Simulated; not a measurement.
Relaxation of Li(Me) (intended: SMILES [Li][CH3]; every atom displaced at random, sigma 0.10 A). Method: frozen-core CCSD(T)/def2-TZVP, restricted.

Input:
```yaml
crystal:
  periodic: [false, false, false]
  atoms:
    - { symbol: Li, position_ang: [-1.353, -0.7529, -0.9968] }
    - { symbol: C, position_ang: [0.1364, 0.0249, 0.0536] }
    - { symbol: H, position_ang: [0.6711, -0.8268, 0.4979] }
    - { symbol: H, position_ang: [-0.3058, 0.787, 0.8177] }
    - { symbol: H, position_ang: [0.8513, 0.7678, -0.3725] }
basis:
  gaussian: { orbitals: def2-TZVP }
correlation:
  method: ccsd_t
scf:
  omitted_lower_state_checks: [cluster_reference, increment]
magnetization:
  spin_polarized: false
relax:
  f_tol: 0.004
  max_steps: 150
  escape_saddle: false
```

Output:

```
[...]
perturbative tasks: 0 of 120
perturbative tasks: 32 of 120
perturbative tasks: 64 of 120
perturbative tasks: 96 of 120
perturbative correction -0.20641719 eV, -0.0075856919 hartree
the calculation of the forces begins
relax step   1: F+E_penalty+E_count = -1286.68102888 eV  Δ(F+E_penalty+E_count) = +0.000e0 eV  max|allowed force component| = 2.049e0 eV/Å  Δτ_max = 0.0000 Å  (38 SCF iters, accepted)
these checks for a lower state are left out or cut short: starts, cluster_reference, orbital_swaps, neighbouring_geometries, increment
integrals: 0.03 GiB planned
552 factors; integrals over basis functions are off by at most 2.0e-4 eV
mean field: 0.07 GiB planned
mean field evaluation 16: about -1279.8733 eV, gradient 1.1e-1 eV
mean field -1279.87344434 eV, -47.0344815500 hartree, gradient 1.3e-6 eV, S^2 0.000000; 0 other end points of the search recorded, 0 dependent functions left out
1 core orbitals not correlated
reference -1279.87344434 eV, -47.0344815500 hartree; 5, 5 occupied and 57, 57 virtual orbitals, 552 factors
densities: 0.16 GiB planned
second order -6.20800274 eV of doubles, -0.00000000 eV of singles
coupled cluster: 0.13 GiB planned
cycle   1  -6.62980050 eV  change   -4.2e-1 eV  update   4.9e-2  0.03 s
cycle   2  -6.78919956 eV  change   -1.6e-1 eV  update   1.5e-2  0.02 s
cycle   3  -6.81499576 eV  change   -2.6e-2 eV  update   6.8e-3  0.02 s
cycle   4  -6.81452670 eV  change    4.7e-4 eV  update   2.9e-3  0.02 s
cycle   5  -6.81396998 eV  change    5.6e-4 eV  update   1.7e-3  0.02 s
cycle   6  -6.81399208 eV  change   -2.2e-5 eV  update   6.7e-4  0.02 s
cycle   7  -6.81397198 eV  change    2.0e-5 eV  update   1.8e-4  0.02 s
cycle   8  -6.81395103 eV  change    2.1e-5 eV  update   6.4e-5  0.02 s
cycle   9  -6.81393379 eV  change    1.7e-5 eV  update   1.6e-5  0.02 s
cycle  10  -6.81392905 eV  change    4.7e-6 eV  update   4.5e-6  0.02 s
cycle  11  -6.81393130 eV  change   -2.2e-6 eV  update   1.4e-6  0.02 s
perturbative tasks: 0 of 120
perturbative tasks: 32 of 120
perturbative tasks: 64 of 120
perturbative tasks: 96 of 120
perturbative correction -0.20280593 eV, -0.0074529803 hartree
the calculation of the forces begins
relax step   2: F+E_penalty+E_count = -1286.89018156 eV  Δ(F+E_penalty+E_count) = -2.092e-1 eV  max|allowed force component| = 6.557e-1 eV/Å  Δτ_max = 0.1455 Å  (34 SCF iters, accepted)
these checks for a lower state are left out or cut short: starts, cluster_reference, orbital_swaps, neighbouring_geometries, increment
integrals: 0.03 GiB planned
552 factors; integrals over basis functions are off by at most 2.0e-4 eV
mean field: 0.07 GiB planned
mean field -1279.90882759 eV, -47.0357818605 hartree, gradient 2.1e-6 eV, S^2 0.000000; 0 other end points of the search recorded, 0 dependent functions left out
1 core orbitals not correlated
reference -1279.90882759 eV, -47.0357818605 hartree; 5, 5 occupied and 57, 57 virtual orbitals, 552 factors
densities: 0.16 GiB planned
second order -6.20061823 eV of doubles, -0.00000000 eV of singles
coupled cluster: 0.13 GiB planned
cycle   1  -6.62309712 eV  change   -4.2e-1 eV  update   4.8e-2  0.03 s
cycle   2  -6.77906463 eV  change   -1.6e-1 eV  update   1.5e-2  0.02 s
cycle   3  -6.80333036 eV  change   -2.4e-2 eV  update   6.5e-3  0.02 s
cycle   4  -6.80279789 eV  change    5.3e-4 eV  update   2.8e-3  0.02 s
cycle   5  -6.80222674 eV  change    5.7e-4 eV  update   1.7e-3  0.02 s
cycle   6  -6.80226290 eV  change   -3.6e-5 eV  update   6.4e-4  0.02 s
cycle   7  -6.80225638 eV  change    6.5e-6 eV  update   1.7e-4  0.02 s
cycle   8  -6.80223914 eV  change    1.7e-5 eV  update   6.1e-5  0.02 s
cycle   9  -6.80222293 eV  change    1.6e-5 eV  update   1.5e-5  0.02 s
cycle  10  -6.80221859 eV  change    4.3e-6 eV  update   4.2e-6  0.02 s
perturbative tasks: 0 of 120
perturbative tasks: 32 of 120
perturbative tasks: 64 of 120
perturbative tasks: 96 of 120
perturbative correction -0.19998994 eV, -0.0073494948 hartree
the calculation of the forces begins
relax step   3: F+E_penalty+E_count = -1286.91103612 eV  Δ(F+E_penalty+E_count) = -2.085e-2 eV  max|allowed force component| = 5.234e-2 eV/Å  Δτ_max = 0.0297 Å  (34 SCF iters, accepted)
these checks for a lower state are left out or cut short: starts, cluster_reference, orbital_swaps, neighbouring_geometries, increment
integrals: 0.03 GiB planned
552 factors; integrals over basis functions are off by at most 2.0e-4 eV
mean field: 0.07 GiB planned
mean field evaluation 32: about -1279.9084 eV, gradient 1.8e-1 eV
mean field -1279.90778701 eV, -47.0357436199 hartree, gradient 7.5e-7 eV, S^2 0.000000; 0 other end points of the search recorded, 0 dependent functions left out
1 core orbitals not correlated
reference -1279.90778701 eV, -47.0357436199 hartree; 5, 5 occupied and 57, 57 virtual orbitals, 552 factors
densities: 0.16 GiB planned
second order -6.20122441 eV of doubles, -0.00000000 eV of singles
coupled cluster: 0.13 GiB planned
cycle   1  -6.62357200 eV  change   -4.2e-1 eV  update   4.8e-2  0.03 s
cycle   2  -6.77985967 eV  change   -1.6e-1 eV  update   1.5e-2  0.02 s
cycle   3  -6.80429384 eV  change   -2.4e-2 eV  update   6.5e-3  0.02 s
cycle   4  -6.80377291 eV  change    5.2e-4 eV  update   2.8e-3  0.02 s
cycle   5  -6.80320205 eV  change    5.7e-4 eV  update   1.7e-3  0.02 s
cycle   6  -6.80323764 eV  change   -3.6e-5 eV  update   6.4e-4  0.02 s
cycle   7  -6.80322901 eV  change    8.6e-6 eV  update   1.7e-4  0.02 s
cycle   8  -6.80321142 eV  change    1.8e-5 eV  update   6.1e-5  0.02 s
cycle   9  -6.80319506 eV  change    1.6e-5 eV  update   1.5e-5  0.02 s
cycle  10  -6.80319098 eV  change    4.1e-6 eV  update   4.2e-6  0.02 s
perturbative tasks: 0 of 120
perturbative tasks: 32 of 120
perturbative tasks: 64 of 120
perturbative tasks: 96 of 120
perturbative correction -0.20026737 eV, -0.0073596902 hartree
the calculation of the forces begins
relax step   4: F+E_penalty+E_count = -1286.91124536 eV  Δ(F+E_penalty+E_count) = -2.092e-4 eV  max|allowed force component| = 6.297e-4 eV/Å  Δτ_max = 0.0032 Å  (26 SCF iters, accepted)
these checks for a lower state are left out or cut short: cluster_reference, increment
integrals: 0.03 GiB planned
552 factors; integrals over basis functions are off by at most 2.0e-4 eV
mean field: 0.07 GiB planned
mean field -1279.90778701 eV, -47.0357436199 hartree, gradient 7.5e-7 eV, S^2 0.000000; 1 other end points of the search recorded, 0 dependent functions left out
1 core orbitals not correlated
reference -1279.90778701 eV, -47.0357436199 hartree; 5, 5 occupied and 57, 57 virtual orbitals, 552 factors
densities: 0.16 GiB planned
second order -6.20122441 eV of doubles, -0.00000000 eV of singles
coupled cluster: 0.13 GiB planned
cycle   1  -6.62357201 eV  change   -4.2e-1 eV  update   4.8e-2  0.03 s
cycle   2  -6.77985967 eV  change   -1.6e-1 eV  update   1.5e-2  0.02 s
cycle   3  -6.80429384 eV  change   -2.4e-2 eV  update   6.5e-3  0.02 s
cycle   4  -6.80377292 eV  change    5.2e-4 eV  update   2.8e-3  0.02 s
cycle   5  -6.80320204 eV  change    5.7e-4 eV  update   1.7e-3  0.02 s
cycle   6  -6.80323765 eV  change   -3.6e-5 eV  update   6.4e-4  0.02 s
cycle   7  -6.80322903 eV  change    8.6e-6 eV  update   1.7e-4  0.02 s
cycle   8  -6.80321143 eV  change    1.8e-5 eV  update   6.1e-5  0.02 s
cycle   9  -6.80319507 eV  change    1.6e-5 eV  update   1.5e-5  0.02 s
cycle  10  -6.80319098 eV  change    4.1e-6 eV  update   4.2e-6  0.02 s
perturbative tasks: 0 of 120
perturbative tasks: 32 of 120
perturbative tasks: 64 of 120
perturbative tasks: 96 of 120
perturbative correction -0.20026737 eV, -0.0073596903 hartree
the calculation of the forces begins
Total energy: -1286.91124536 eV, -47.2931159672 hartree
Atom 0 at    -1.332399    -0.694714    -1.060381 Å, force    -0.000357    -0.000475    -0.000451 eV/Å
Atom 1 at     0.098963     0.051494     0.078674 Å, force     0.000400     0.000572     0.000566 eV/Å
Atom 2 at     0.703637    -0.723660     0.574792 Å, force    -0.000216    -0.000630     0.000122 eV/Å
Atom 3 at    -0.284654     0.692708     0.887608 Å, force     0.000447     0.000117    -0.000240 eV/Å
Atom 4 at     0.814453     0.674172    -0.480793 Å, force    -0.000273     0.000415     0.000003 eV/Å
Dipole moment:    -0.874408    -0.455681    -0.695740 e Å
Checks for a lower state left out: cluster_reference, increment
```

Vibrations at the relaxed geometry, end of the output:

```
cycle   9  -6.80343767 eV  change    1.6e-5 eV  update   1.5e-5  0.02 s
cycle  10  -6.80343350 eV  change    4.2e-6 eV  update   4.2e-6  0.03 s
perturbative tasks: 0 of 120
perturbative tasks: 32 of 120
perturbative tasks: 64 of 120
perturbative tasks: 96 of 120
perturbative correction -0.20033367 eV, -0.0073621264 hartree
the calculation of the forces begins
Total energy: -1286.91124579 eV, -47.2931159828 hartree
Atom 0 at    -1.332399    -0.694714    -1.060381 Å, force    -0.000358    -0.000475    -0.000451 eV/Å
Atom 1 at     0.098963     0.051494     0.078674 Å, force     0.000401     0.000568     0.000564 eV/Å
Atom 2 at     0.703637    -0.723660     0.574792 Å, force    -0.000217    -0.000628     0.000122 eV/Å
Atom 3 at    -0.284654     0.692708     0.887608 Å, force     0.000447     0.000119    -0.000238 eV/Å
Atom 4 at     0.814453     0.674172    -0.480793 Å, force    -0.000273     0.000417     0.000004 eV/Å
Dipole moment:    -0.874408    -0.455681    -0.695740 e Å
Vibrations: 449.55 449.76 638.10 1131.64 1463.37 1463.41 2962.14 3029.84 3029.98 cm⁻¹, zero-point energy 0.906188 eV
Checks for a lower state left out: cluster_reference, increment
```

Outcome: the intended bonds are there; minimum. Frozen core orbitals: 1, fewer than the noble-gas cores hold. Bonds are judged by distance (1.2 times the sum of covalent radii, 1.32 for bridging hydrogen, 1.5 where pieces are held stiffly; atoms across a flat four-ring of two O, N, S or halogen bridges, and doubly bridged s-block atoms, are not joined).
